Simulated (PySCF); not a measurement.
# At⁺: excitation energy

At⁺ [Xe] 4f14 5d10 6s2 6p4 (3P) → At⁺ [Xe] 4f14 5d10 6s1 6p4 7s1 (5P), as a difference of total energies. Computed with PySCF 2.14 in aug-cc-pVQZ-DK3 (10s9p7d4f2g, 118 functions), with the spin-free X2C one-electron Hamiltonian (Gaussian nucleus). The calculations carry no spin-orbit coupling.

| method | excitation energy (cm⁻¹) |
| --- | --- |
| UHF | 173210 |
| B3LYP | 181450 |
| TPSSh | 180360 |

Spin-orbit coupling is strong in these open shells (close to jj coupling). The scalar numbers leave it out and a first-order estimate fails, so it can dominate the gap to the real levels.

The upper state lies above the first ionisation limit, where it may autoionise and the basis confines it. A Rydberg-like electron needs more diffuse functions than a valence basis has.

The promoted electron is Rydberg-like, and one or two diffuse shells describe it only roughly, which tends to raise the upper state.
